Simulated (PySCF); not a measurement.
ClCu (SMILES [Cl][Cu]), singlet, geometry from GFN2-xTB (such geometries of metal compounds can be far from the true shape); PBE/6-31G*, IEF-PCM(dimethylsulfoxide) (PySCF).

Input for PySCF:
```python
from pyscf import gto, scf, dft, solvent

mol = gto.Mole()
mol.atom = '''
    Cu   -0.00000000   -0.00000000   -0.75781345
    Cl    0.00000000    0.00000000    1.29274059
'''
mol.basis = '6-31g*'
mol.verbose = 4
mol.build()

mf = dft.RKS(mol)
mf.xc = 'pbe'
mf = mf.PCM()
mf.with_solvent.method = 'IEF-PCM'
mf.with_solvent.eps = 46.826
mf.kernel()
```

Q: What does PySCF print? Leave out banner, timings and long lists.

A: 
```
PySCF version 2.14.0

[INPUT] verbose = 4
[INPUT] num. atoms = 2
[INPUT] num. electrons = 46
[INPUT] charge = 0
[INPUT] spin (= nelec alpha-beta = 2S) = 0
[INPUT] symmetry False subgroup None
[INPUT] Mole.unit = angstrom
[INPUT] Symbol           X                Y                Z      unit          X                Y                Z       unit  Magmom
[...]
nuclear repulsion = 127.226281236441
number of shells = 20
number of NR pGTOs = 148
number of NR cGTOs = 52
basis = 6-31g*
ecp = {}

******** <class 'pyscf.solvent._attach_solvent.PCMRKS'> ********
method = PCMRKS
initial guess = minao
damping factor = 0
level_shift factor = 0
DIIS = <class 'pyscf.scf.diis.CDIIS'>
diis_start_cycle = 1
diis_space = 8
diis_damp = 0
SCF conv_tol = 1e-09
SCF conv_tol_grad = None
SCF max_cycles = 50
direct_scf = True
direct_scf_tol = 1e-13
XC library pyscf.dft.libxc version 7.1.2
    S. Lehtola, C. Steigemann, M. J. T. Oliveira, and M. A. L. Marques,  SoftwareX 7, 1–5 (2018)
XC functionals = pbe
    J. P. Perdew, K. Burke, and M. Ernzerhof,  Phys. Rev. Lett. 77, 3865 (1996)
    J. P. Perdew, K. Burke, and M. Ernzerhof,  Phys. Rev. Lett. 78, 1396 (1997)
    J. P. Perdew, K. Burke, and M. Ernzerhof,  Phys. Rev. Lett. 77, 3865 (1996)
    J. P. Perdew, K. Burke, and M. Ernzerhof,  Phys. Rev. Lett. 78, 1396 (1997)
radial grids:
    Treutler-Ahlrichs [JCP 102, 346 (1995); DOI:10.1063/1.469408] (M4) radial grids

becke partition: Becke, JCP 88, 2547 (1988); DOI:10.1063/1.454033
pruning grids: <function nwchem_prune>
grids dens level: 3
symmetrized grids: False
atomic radii adjust function: <function treutler_atomic_radii_adjust>
small_rho_cutoff = 0
******** <class 'pyscf.solvent.pcm.PCM'> (In testing) ********

WARN: PCM is an experimental feature. It is still in testing.
Features and APIs may be changed in the future.

lebedev_order = 29 (302 grids per sphere)
eps = 46.826
frozen = False
Set gradient conv threshold to 3.16228e-05
Initial guess from minao.
tot grids = 39520
PCM E_diel = -0.00660953368077574
Solvent Energy = -0.00660953368077574
init E= -2099.61629613253

WARN: HOMO 0.0515802320942585 == LUMO 0.0515802320942611

PCM E_diel = -0.693558728329892
Solvent Energy = -0.693558728329892
cycle= 1 E= -2084.8688088731  delta_E= 14.7  |g|=    7  |ddm|= 5.35
[...]
PCM E_diel = -1.85897162180304
Solvent Energy = -1.85897162180304
cycle= 2 E= -2083.67628615227  delta_E= 1.19  |g|= 7.29  |ddm|= 10.2
[...]
PCM E_diel = -0.0577374391018948
Solvent Energy = -0.0577374391018948
cycle= 3 E= -2098.43676651212  delta_E= -14.8  |g|= 3.08  |ddm|= 8.79
[...]
PCM E_diel = -0.988643880717975
Solvent Energy = -0.988643880717975
cycle= 4 E= -2095.58519208271  delta_E= 2.85  |g|= 3.27  |ddm|= 5.09
[...]
PCM E_diel = -0.0316524144720674
Solvent Energy = -0.0316524144720674
cycle= 5 E= -2099.49289122785  delta_E= -3.91  |g|=    2  |ddm|= 3.69
[...]
PCM E_diel = -0.0272430168194759
Solvent Energy = -0.0272430168194759
cycle= 6 E= -2099.68842207157  delta_E= -0.196  |g|= 1.55  |ddm|= 0.517
[...]
PCM E_diel = -0.0266914008424891
Solvent Energy = -0.0266914008424891
cycle= 7 E= -2099.8322383618  delta_E= -0.144  |g|= 0.978  |ddm|= 0.435
[...]
PCM E_diel = -0.0514122386822714
Solvent Energy = -0.0514122386822714
cycle= 8 E= -2099.94240308625  delta_E= -0.11  |g|= 0.387  |ddm|=  1.4
[...]
PCM E_diel = -0.041105939217686
Solvent Energy = -0.041105939217686
cycle= 9 E= -2099.96901250129  delta_E= -0.0266  |g|= 0.137  |ddm|= 0.624
[...]
PCM E_diel = -0.0419941960676792
Solvent Energy = -0.0419941960676792
cycle= 10 E= -2099.97186388545  delta_E= -0.00285  |g|= 0.00801  |ddm|= 0.163
[...]
PCM E_diel = -0.0418461565934092
Solvent Energy = -0.0418461565934092
cycle= 11 E= -2099.97187422158  delta_E= -1.03e-05  |g|= 0.00531  |ddm|= 0.017
[...]
PCM E_diel = -0.0418913948220309
Solvent Energy = -0.0418913948220309
cycle= 12 E= -2099.97187848241  delta_E= -4.26e-06  |g|= 0.000352  |ddm|= 0.00534
[...]
PCM E_diel = -0.041892506257089
Solvent Energy = -0.041892506257089
cycle= 13 E= -2099.97187850452  delta_E= -2.21e-08  |g|= 3.01e-05  |ddm|= 0.000635
[...]
PCM E_diel = -0.041892824664777
Solvent Energy = -0.041892824664777
cycle= 14 E= -2099.97187850518  delta_E= -6.62e-10  |g|= 5.79e-06  |ddm|= 0.000168
[...]
PCM E_diel = -0.0418926123511654
Solvent Energy = -0.0418926123511654
Extra cycle  E= -2099.97187850505  delta_E= 1.39e-10  |g|= 3.23e-05  |ddm|= 3.93e-05
converged SCF energy = -2099.97187850505
```
